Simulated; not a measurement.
Values are calculated unless marked as measured or tabulated.
Po V, configuration [Xe] 4f14 5d9 6s2 7s1 (not the ground configuration).

Level of theory: Dirac Kohn-Sham, PBE, spin-unpolarised, spherical densities, finite nucleus; open shells fill j = l - 1/2 first; Fermi nuclear charge, rms radius 5.5628 fm (a radial shooting solver on a logarithmic mesh with Libxc functionals).

Energy parts (eV):
total: -605052.47
kinetic: 709988.48
electron-nucleus: -1531805.09
Hartree: 227789.80
exchange-correlation: -11025.66

Orbitals (lengths in bohr, moments of r in powers of bohr):
| orbital | occ. | eigenvalue (eV) | <r> |
|---|---|---|---|
| 1s1/2 | 2 | -93087.96 | 0.01554 |
| 2s1/2 | 2 | -16829.91 | 0.06468 |
| 2p1/2 | 2 | -16187.85 | 0.05291 |
| 2p3/2 | 4 | -13731.73 | 0.06208 |
| 3s1/2 | 2 | -4123.880 | 0.1681 |
| 3p1/2 | 2 | -3831.463 | 0.1587 |
| 3p3/2 | 4 | -3279.629 | 0.1754 |
| 3d3/2 | 4 | -2798.984 | 0.1521 |
| 3d5/2 | 6 | -2682.433 | 0.1571 |
| 4s1/2 | 2 | -999.0751 | 0.3700 |
| 4p1/2 | 2 | -870.9565 | 0.3704 |
| 4p3/2 | 4 | -734.0253 | 0.4052 |
| 4d3/2 | 4 | -525.2460 | 0.4078 |
| 4d5/2 | 6 | -499.6841 | 0.4188 |
| 4f5/2 | 6 | -228.1504 | 0.4257 |
| 4f7/2 | 8 | -222.1635 | 0.4317 |
| 5s1/2 | 2 | -222.5754 | 0.8077 |
| 5p1/2 | 2 | -177.2217 | 0.8549 |
| 5p3/2 | 4 | -149.7037 | 0.9390 |
| 5d3/2 | 4 | -84.8146 | 1.115 |
| 5d5/2 | 5 | -81.1280 | 1.147 |
| 6s1/2 | 2 | -59.6384 | 1.825 |
| 7s1/2 | 1 | -26.2122 | 3.654 |

The highest occupied level is 7s1/2 at -26.212 eV. Summed over all electrons, <r^2> = 49.41 bohr^2, which gives a Langevin (diamagnetic) susceptibility term of -39.1 x 10^-6 cm^3/mol. The density falls to 0.001 e/bohr^3 at r = 4.53 bohr. The electron density at the nucleus is 3.217e+06 e/bohr^3.

Run time: the run behind this took 0.22 s (wall time) on one thread (processor not recorded).
